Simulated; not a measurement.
`[OH][SnH]1[CH2][SiH2]1` + H₂ → `[CH2]1[SiH2][SnH2]1` + H₂O  (hydrogenolysis of the Sn–O bond)

Program: an electronic-structure code. Geometries: PBE0-D4/def2-TZVP. ΔE: electronic, gas phase. CBS: MP2 limit from def2 TZ/QZ plus the TZ coupled-cluster correction, frozen cores. This one scheme is used for every species. DFT in def2-TZVPP. HSE06 is defined as in plane-wave codes. Elements past krypton have def2 core potentials. For Sn outer-core shells are correlated without core-valence functions, which leaves a few kJ/mol of doubt a bond. One conformer a species, not always the lowest.

```
             level  ΔE (kJ/mol)  difference from CCSD(T)/CBS
       LDA (SPW92)        -22.5                         -9.9
           BLYP-D4         -2.0                         10.6
           PBE0-D4        -21.0                         -8.4
        r2SCAN0-D4        -19.2                         -6.6
          BHLYP-D4        -19.4                         -6.8
              PBE0        -23.3                        -10.7
           r2SCANh        -14.1                         -1.5
             HSE06        -23.3                        -10.7
RPA@PBE/def2-TZVPP        -14.7                         -2.1
     HF/def2-TZVPP        -30.6                        -18.0
    MP2/def2-TZVPP        -13.3                         -0.7
   CCSD/def2-TZVPP        -23.5                        -10.9
    MP2/def2-QZVPP         -9.4                          3.2
      HF/CBS(def2)        -28.8                        -16.2
     MP2/CBS(def2)         -7.4                          5.2
    CCSD/CBS(def2)        -17.6                         -5.0
       CCSD(T)/CBS        -12.6                            0
```

(1) What do rigid-rotor, harmonic-oscillator terms from PBE0-D4/def2-TZVP frequencies (298.15 K, 1 bar) make of the CCSD(T)/CBS value? (Best estimate.)

Largest T1 diagnostic among the species: 0.014.

Answers

(1) The calculation gave: ΔZPE = +13.8 kJ/mol, ΔH = -2.4 kJ/mol, ΔS = 15 J/(mol·K), ΔG = -6.9 kJ/mol.

From BLYP to BHLYP (50 % exact exchange), in def2-TZVPP and without D4, ΔE moves by −16.1 kJ/mol. In def2-TZVPP, CCSD(T) changes the Hartree–Fock value by +12.1 kJ/mol (the triples alone add +4.9 kJ/mol) and MP2 changes it by +17.3 kJ/mol.

CCSD(T)/CBS has its own doubt, a few kJ/mol and more with outer-core shells, so smaller differences from it don't rank the levels.

Wall-clock times of runs on species here (2 to 10 atoms): CCSD(T)/def2-QZVPP single point (2 runs), 0.15 to 1.4 s each on 2 threads; PBE0-D4/def2-TZVPP single point (4 runs), 0.05 to 3 s each on 2 to 4 threads; BHLYP-D4/def2-TZVPP single point (4 runs), 0.1 to 3.1 s each on 2 to 4 threads; PBE0-D4/def2-TZVP relaxation (4 runs), 0.15 to 51 s each on 2 to 4 threads; MP2/def2-QZVPP single point (2 runs), 16 to 18 s each on 2 to 4 threads; PBE0-D4/def2-TZVP vibrational analysis (4 runs), 0.15 s to 2.2 min each on 2 to 4 threads. They ran on Arm Neoverse V1 or Intel Xeon Platinum 8488C (where recorded). Some hosts were shared, so the times are rough. The program was a development build.
